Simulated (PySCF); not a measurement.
Level of theory: PBE-D3(BJ)/def2-TZVP // B3LYP-D3(BJ)/def2-TZVP (PySCF).

```python
import json, numpy as np
from pyscf import gto, dft
from fastk import lowrank_exchange
atoms = """
C     -1.317960    -0.119330     0.193700
C      0.003870     0.062560    -0.543030
C      1.159310    -0.645030     0.155000
S      0.375450     1.836810    -0.856090
H     -1.259240     0.304870     1.198650
H     -1.554400    -1.182260     0.292670
H     -2.135510     0.371140    -0.332890
H     -0.095980    -0.333290    -1.557020
H      1.307820    -0.240090     1.158640
H      2.089490    -0.525260    -0.398790
H      0.946740    -1.713050     0.253380
H      0.472750     2.199980     0.434900
"""
def scf(charge, spin, dm0=None):
    mol = gto.M(atom=atoms, basis='def2-tzvp', ecp={}, charge=charge, spin=spin, verbose=4, max_memory=1540)
    mf = dft.KS(mol, xc='pbe').density_fit(auxbasis="def2-universal-jkfit")
    mf.disp = 'd3bj'
    mf.grids.level = 3
    mf.conv_tol = 1e-8
    mf.max_cycle = 60
    mf.kernel(dm0)
    if not mf.converged:
        mf = mf.newton().run(mf.mo_coeff, mf.mo_occ).undo_soscf()
    return mf
mf = scf(0, 0)
lowrank_exchange(mf)  # same exchange matrices as the stock routine, built faster for response steps
e, occ = np.ravel(mf.mo_energy), np.ravel(mf.mo_occ)
ev = 27.211386245988
occupied, empty = np.sort(e[occ > 0]) * ev, np.sort(e[occ == 0]) * ev
print("highest occupied levels (eV):", np.round(occupied[-6:], 3))
print("lowest empty levels (eV):", np.round(empty[:6], 3))
res = dict(converged=bool(mf.converged), energy=mf.e_tot, dispersion=float(mf.get_dispersion()) if mf.do_disp() else 0.0, nlc=bool(mf.do_nlc()), nao=mf.mol.nao, cycles=mf.cycles,
           occupied=occupied[-8:].tolist(), empty=empty[:8].tolist(), dipole=mf.dip_moment().tolist(), s2=float(mf.spin_square()[0]),
           mulliken=mf.mulliken_pop(verbose=3)[1].tolist(), meta_lowdin=mf.mulliken_meta(verbose=3)[1].tolist())
mf.grids = dft.gen_grid.Grids(mf.mol).set(level=1).build()  # coarser grid for the response steps
for singlet, n in ((True, 6), (False, 3)):
    td = mf.TDA(); td.singlet = singlet; td.nstates = n; td.conv_tol = 1e-4; td.kernel(); td.analyze(verbose=3)
    res["singlets" if singlet else "triplets"] = dict(e=(td.e * ev).tolist(), converged=np.ravel(td.converged).tolist(), f=td.oscillator_strength().tolist() if singlet else None)
dm = mf.make_rdm1()
res["vertical"] = []
for charge, spin in [(1, 1)]:
    ion = scf(charge, spin, np.array([dm / 2, dm / 2]) if dm.ndim == 2 else dm.sum(0))
    res["vertical"].append(dict(charge=charge, spin=spin, energy=ion.e_tot, converged=bool(ion.converged), s2=float(ion.spin_square()[0]), homo=float(np.ravel(ion.mo_energy)[np.ravel(ion.mo_occ) > 0].max() * ev)))
json.dump(res, open("result.json", "w"))
```

Output (fastk is a local helper that only speeds up exchange builds; the second block of atomic charges is the meta-Löwdin one):

```
nuclear repulsion = 169.80336638116
number of shells = 78
number of NR pGTOs = 265
number of NR cGTOs = 178
basis = def2-tzvp
ecp = {}

******** <class 'pyscf.df.df_jk.DFRKS'> ********
method = DFRKS
initial guess = minao
damping factor = 0
level_shift factor = 0
DIIS = <class 'pyscf.scf.diis.CDIIS'>
diis_start_cycle = 1
diis_space = 8
diis_damp = 0
SCF conv_tol = 1e-08
SCF conv_tol_grad = None
SCF max_cycles = 60
direct_scf = False
XC library pyscf.dft.libxc version 7.1.2
    S. Lehtola, C. Steigemann, M. J. T. Oliveira, and M. A. L. Marques,  SoftwareX 7, 1–5 (2018)
XC functionals = pbe
    J. P. Perdew, K. Burke, and M. Ernzerhof,  Phys. Rev. Lett. 77, 3865 (1996)
    J. P. Perdew, K. Burke, and M. Ernzerhof,  Phys. Rev. Lett. 78, 1396 (1997)
    J. P. Perdew, K. Burke, and M. Ernzerhof,  Phys. Rev. Lett. 77, 3865 (1996)
    J. P. Perdew, K. Burke, and M. Ernzerhof,  Phys. Rev. Lett. 78, 1396 (1997)
radial grids:
    Treutler-Ahlrichs [JCP 102, 346 (1995); DOI:10.1063/1.469408] (M4) radial grids

becke partition: Becke, JCP 88, 2547 (1988); DOI:10.1063/1.454033
grids dens level: 3
symmetrized grids: False
small_rho_cutoff = 0
Initial guess from minao.
tot grids = 139704
Calc dispersion correction with DFTD3.
Parameters: xc=pbe, version=d3bj, atm=False
init E= -517.050009883589
  HOMO = -0.270555137327378  LUMO = -0.0597318527959345  gap/eV = 5.73679
cycle= 1 E= -516.976873672398  delta_E= 0.0731  |g|= 0.502  |ddm|= 2.35
  HOMO = -0.147078399714626  LUMO = 0.0162111314847593  gap/eV = 4.44333
cycle= 2 E= -516.885481032641  delta_E= 0.0914  |g|= 0.765  |ddm|= 1.21
  HOMO = -0.193720643975837  LUMO = -0.0127414546134865  gap/eV = 4.92469
cycle= 3 E= -517.04364258683  delta_E= -0.158  |g|= 0.108  |ddm|= 0.758
  HOMO = -0.203242145216333  LUMO = -0.015783175107611  gap/eV = 5.10102
cycle= 4 E= -517.046287066964  delta_E= -0.00264  |g|= 0.0529  |ddm|= 0.151
  HOMO = -0.201922593552428  LUMO = -0.0156840837254038  gap/eV = 5.06781
cycle= 5 E= -517.046934418678  delta_E= -0.000647  |g|= 0.00728  |ddm|= 0.037
  HOMO = -0.200923129335436  LUMO = -0.0150198179506447  gap/eV = 5.05869
cycle= 6 E= -517.04694632186  delta_E= -1.19e-05  |g|= 0.00287  |ddm|= 0.0112
  HOMO = -0.201304836083306  LUMO = -0.0152366270190853  gap/eV = 5.06317
cycle= 7 E= -517.046948189807  delta_E= -1.87e-06  |g|= 0.00062  |ddm|= 0.00329
  HOMO = -0.201236671148287  LUMO = -0.0152117716744051  gap/eV = 5.06200
cycle= 8 E= -517.046948295295  delta_E= -1.05e-07  |g|= 0.000146  |ddm|= 0.000807
  HOMO = -0.201233805615871  LUMO = -0.0152095875811078  gap/eV = 5.06198
cycle= 9 E= -517.046948301361  delta_E= -6.07e-09  |g|= 4.27e-05  |ddm|= 0.000259
  HOMO = -0.201246318979784  LUMO = -0.0152162932226148  gap/eV = 5.06213
Extra cycle  E= -517.046948301  delta_E= 3.61e-10  |g|= 5.52e-05  |ddm|= 0.000168
converged SCF energy = -517.046948301
highest occupied levels (eV): [-9.514 -9.49  -8.536 -8.27  -7.625 -5.476]
lowest empty levels (eV): [-0.414  0.557  0.8    1.504  1.666  2.169]
Calc dispersion correction with DFTD3.
Parameters: xc=pbe, version=d3bj, atm=False
Dipole moment(X, Y, Z, Debye): -0.27388, -1.35708,  0.89690
 ** Mulliken atomic charges  **
charge of    0C =     -0.32207
charge of    1C =     -0.03845
charge of    2C =     -0.32208
charge of    3S =     -0.23848
charge of    4H =      0.10266
charge of    5H =      0.11040
charge of    6H =      0.13095
charge of    7H =      0.10029
charge of    8H =      0.10264
charge of    9H =      0.13095
charge of   10H =      0.11042
charge of   11H =      0.13277
 ** Mulliken atomic charges  **
charge of    0C =     -0.35188
charge of    1C =     -0.10207
charge of    2C =     -0.35187
charge of    3S =     -0.11927
charge of    4H =      0.11427
charge of    5H =      0.11577
charge of    6H =      0.12582
charge of    7H =      0.12498
charge of    8H =      0.11427
charge of    9H =      0.12582
charge of   10H =      0.11577
charge of   11H =      0.08838
tot grids = 41632

******** <class 'pyscf.tdscf.rks.TDA'> for <class 'pyscf.df.df_jk.DFRKS'> ********
nstates = 6 singlet
deg_eia_thresh = 1.000e-03
wfnsym = None
conv_tol = 0.0001
eigh lindep = 1e-12
eigh level_shift = 0
eigh max_cycle = 100

Excitation energies (eV)
[5.22031521 6.14894162 6.57792982 7.05629712 7.21759508 7.62386379]

** Singlet excitation energies and oscillator strengths **
Excited State   1:      5.22032 eV    237.50 nm  f=0.0034
Excited State   2:      6.14894 eV    201.64 nm  f=0.0243
Excited State   3:      6.57793 eV    188.49 nm  f=0.0024
Excited State   4:      7.05630 eV    175.71 nm  f=0.0000
Excited State   5:      7.21760 eV    171.78 nm  f=0.0127
Excited State   6:      7.62386 eV    162.63 nm  f=0.0118

******** <class 'pyscf.tdscf.rks.TDA'> for <class 'pyscf.df.df_jk.DFRKS'> ********
nstates = 3 triplet
deg_eia_thresh = 1.000e-03
wfnsym = None
conv_tol = 0.0001
eigh lindep = 1e-12
eigh level_shift = 0
eigh max_cycle = 100

Excitation energies (eV)
[4.75796568 5.74251562 6.08958572]

** Triplet excitation energies and oscillator strengths **
Excited State   1:      4.75797 eV    260.58 nm  f=0.0000
Excited State   2:      5.74252 eV    215.91 nm  f=0.0000
Excited State   3:      6.08959 eV    203.60 nm  f=0.0000

nuclear repulsion = 169.80336638116
number of shells = 78
number of NR pGTOs = 265
number of NR cGTOs = 178
basis = def2-tzvp
ecp = {}

******** <class 'pyscf.df.df_jk.DFUKS'> ********
method = DFUKS
initial guess = minao
damping factor = 0
level_shift factor = 0
DIIS = <class 'pyscf.scf.diis.CDIIS'>
diis_start_cycle = 1
diis_space = 8
diis_damp = 0
SCF conv_tol = 1e-08
SCF conv_tol_grad = None
SCF max_cycles = 60
direct_scf = False
number electrons alpha = 21  beta = 20
XC library pyscf.dft.libxc version 7.1.2
    S. Lehtola, C. Steigemann, M. J. T. Oliveira, and M. A. L. Marques,  SoftwareX 7, 1–5 (2018)
XC functionals = pbe
    J. P. Perdew, K. Burke, and M. Ernzerhof,  Phys. Rev. Lett. 77, 3865 (1996)
    J. P. Perdew, K. Burke, and M. Ernzerhof,  Phys. Rev. Lett. 78, 1396 (1997)
    J. P. Perdew, K. Burke, and M. Ernzerhof,  Phys. Rev. Lett. 77, 3865 (1996)
    J. P. Perdew, K. Burke, and M. Ernzerhof,  Phys. Rev. Lett. 78, 1396 (1997)
radial grids:
    Treutler-Ahlrichs [JCP 102, 346 (1995); DOI:10.1063/1.469408] (M4) radial grids

becke partition: Becke, JCP 88, 2547 (1988); DOI:10.1063/1.454033
grids dens level: 3
symmetrized grids: False
small_rho_cutoff = 0
tot grids = 139704
Calc dispersion correction with DFTD3.
Parameters: xc=pbe, version=d3bj, atm=False
init E= -517.046948301
  alpha nocc = 21  HOMO = -0.201232110494896  LUMO = -0.0152087223641502
  beta  nocc = 20  HOMO = -0.280213295975088  LUMO = -0.201232110494885

WARN: HOMO -0.201232110494896 >= LUMO -0.201232110494885

cycle= 1 E= -516.663097628575  delta_E= 0.384  |g|= 0.267  |ddm|= 0.602
  alpha nocc = 21  HOMO = -0.514223572072732  LUMO = -0.331423331435147
  beta  nocc = 20  HOMO = -0.516220195448473  LUMO = -0.513171267875839
  HOMO = -0.514223572073  LUMO = -0.513171267876  gap/eV = 0.02863
cycle= 2 E= -516.324573247112  delta_E= 0.339  |g|= 0.684  |ddm|= 1.07
  alpha nocc = 21  HOMO = -0.50494333697899  LUMO = -0.254529476166887
  beta  nocc = 20  HOMO = -0.530288928948453  LUMO = -0.459467503317303
  HOMO = -0.504943336979  LUMO = -0.459467503317  gap/eV = 1.23746
cycle= 3 E= -516.698917896219  delta_E= -0.374  |g|= 0.184  |ddm|= 0.855
  alpha nocc = 21  HOMO = -0.495320670366537  LUMO = -0.24582022842873
  beta  nocc = 20  HOMO = -0.506944503165795  LUMO = -0.448611506414377
  HOMO = -0.495320670367  LUMO = -0.448611506414  gap/eV = 1.27102
cycle= 4 E= -516.717738151345  delta_E= -0.0188  |g|= 0.0429  |ddm|= 0.131
  alpha nocc = 21  HOMO = -0.500297298684599  LUMO = -0.249915880454687
  beta  nocc = 20  HOMO = -0.505551827233794  LUMO = -0.448963244556619
  HOMO = -0.500297298685  LUMO = -0.448963244557  gap/eV = 1.39687
cycle= 5 E= -516.71842064323  delta_E= -0.000682  |g|= 0.0316  |ddm|= 0.0497
  alpha nocc = 21  HOMO = -0.500719717752618  LUMO = -0.249928903102454
  beta  nocc = 20  HOMO = -0.503872541676581  LUMO = -0.449518703987181
  HOMO = -0.500719717753  LUMO = -0.449518703987  gap/eV = 1.39325
cycle= 6 E= -516.718894016507  delta_E= -0.000473  |g|= 0.0104  |ddm|= 0.0253
  alpha nocc = 21  HOMO = -0.5017247827382  LUMO = -0.250921428555085
  beta  nocc = 20  HOMO = -0.504556793104431  LUMO = -0.450038230280263
  HOMO = -0.501724782738  LUMO = -0.45003823028  gap/eV = 1.40646
cycle= 7 E= -516.718946061857  delta_E= -5.2e-05  |g|= 0.00209  |ddm|= 0.00773
  alpha nocc = 21  HOMO = -0.501854241457386  LUMO = -0.251225194400657
  beta  nocc = 20  HOMO = -0.504681145688133  LUMO = -0.450278137313084
  HOMO = -0.501854241457  LUMO = -0.450278137313  gap/eV = 1.40346
cycle= 8 E= -516.718948812645  delta_E= -2.75e-06  |g|= 0.000524  |ddm|= 0.00233
  alpha nocc = 21  HOMO = -0.501843603445443  LUMO = -0.251271079807978
  beta  nocc = 20  HOMO = -0.504655212133113  LUMO = -0.450314116467222
  HOMO = -0.501843603445  LUMO = -0.450314116467  gap/eV = 1.40219
cycle= 9 E= -516.718948971088  delta_E= -1.58e-07  |g|= 0.000172  |ddm|= 0.000695
  alpha nocc = 21  HOMO = -0.501831708592399  LUMO = -0.251248512179409
  beta  nocc = 20  HOMO = -0.504642463577494  LUMO = -0.450296709428102
  HOMO = -0.501831708592  LUMO = -0.450296709428  gap/eV = 1.40234
cycle= 10 E= -516.71894898799  delta_E= -1.69e-08  |g|= 6.13e-05  |ddm|= 0.000196
  alpha nocc = 21  HOMO = -0.501831391396297  LUMO = -0.251239281523045
  beta  nocc = 20  HOMO = -0.504647139656151  LUMO = -0.450290960504361
  HOMO = -0.501831391396  LUMO = -0.450290960504  gap/eV = 1.40249
cycle= 11 E= -516.718948990294  delta_E= -2.3e-09  |g|= 2.56e-05  |ddm|= 0.000103
  alpha nocc = 21  HOMO = -0.501834124416045  LUMO = -0.251247848197686
  beta  nocc = 20  HOMO = -0.504646686538004  LUMO = -0.450300267101511
  HOMO = -0.501834124416  LUMO = -0.450300267102  gap/eV = 1.40231
Extra cycle  E= -516.718948989625  delta_E= 6.69e-10  |g|= 4.07e-05  |ddm|= 7.56e-05
converged SCF energy = -516.718948989625  <S^2> = 0.75376235  2S+1 = 2.0037588
```

Cost: about 100 core-seconds (a rough figure).
